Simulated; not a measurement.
Fr85+, configuration [He]. Method: scalar-relativistic Kohn-Sham, OLYP, spin-polarised, spherical densities, finite nucleus; Fermi nuclear charge, rms radius 5.6951 fm; computed with a radial shooting solver on a logarithmic mesh with Libxc functionals. Some entries of the table are withheld. Estimate them.

orbital,occ.,eigenvalue (eV),<r^2> (bohr^2),<1/r> (bohr^-1)
1s,2,(1),0.0003024,(2)
2s,0,-29156.01,0.004380,(3)
2p,0,(4),(5),23.28

Answer. 
(1) 1s eigenvalue (eV): -113662.0
(2) 1s <1/r> (bohr^-1): 111.7
(3) 2s <1/r> (bohr^-1): 26.99
(4) 2p eigenvalue (eV): -26449.40
(5) 2p <r^2> (bohr^2): 0.003711

Timing: the calculation behind this took 0.04 s on one thread (processor not recorded).
